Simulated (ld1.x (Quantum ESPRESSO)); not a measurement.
## Before and after: TM potential for astatine (At)

```
Element                 : At
Generator               : ld1.x (Quantum ESPRESSO) 7.5
Type                    : norm-conserving Troullier–Martins (Kleinman–Bylander form)
Functional              : PBE
Relativity              : scalar-relativistic
Frozen core             : [Xe] 4f14 5d10
Valence charge          : 7
Reference configuration : 6s2 6p5
Partial waves           : 6s (bound): rc 1.35 bohr; 6d channel at 0.2 Ry: rc 1.35 bohr; 6p (bound): rc 1.75 bohr
Local potential         : the p channel
Core correction         : none
```

Change: all radii scaled by about 0.83 (s 1.12, p 1.46, d 1.12 bohr).

Cutoffs: the cutoffs (Ry, on a coarse ladder) from which the occupation-weighted sum of valence levels, in a spherical-Bessel basis at the reference potential, stays within 10 and 1 mRy of its value at 400 Ry; they do not see the model core or the augmentation charge, which bear on the density cutoff. Errors are all-electron minus pseudo energies relative to the spin-unpolarised reference configuration.

Task: What does the change do?

Result: The bound ghosts move from s to d, s; of the 7 tests that both files solve, the error grows in 6 and shrinks in 1 by more than 15 % and 0.3 meV (median size 23.0 → 71.8 meV).

```tsv
quantity	base	changed
cutoff, loose	100 Ry	over 300 Ry
cutoff, tight	200 Ry	over 300 Ry
loose cutoff by channel (10 mRy a level)	s 45 Ry, p 30 Ry	s over 300 Ry, p 120 Ry
bound ghosts	s	s, d
error for 6s2 6p4, meV [ΔE 10.48 eV]	-5.5	+12
error for 6s2 6p3, meV [ΔE 29.19 eV]	-23	+72
error for 6s2 6p2, meV [ΔE 56.81 eV]	-65	+200
error for 6s2 6p5.3, meV [ΔE -1.68 eV]	+0.8	+1.6
error for 6s2 6p1, meV [ΔE 93.93 eV]	-134	+362
error for 6s1 6p6, meV [ΔE 12.87 eV]	+36	+162
error for 6s2 6p4.5, meV [ΔE 4.27 eV]	-2.0	+1.6
```

 A true bound ghost makes a file unfit for plane-wave use even where its test errors are small: the radial tests pick states by their node count and pass the ghost by.

Cost: of two timed runs behind this, the shorter needed 2.1 s of wall time and the longer 2.8 s, on one thread (processor not recorded).
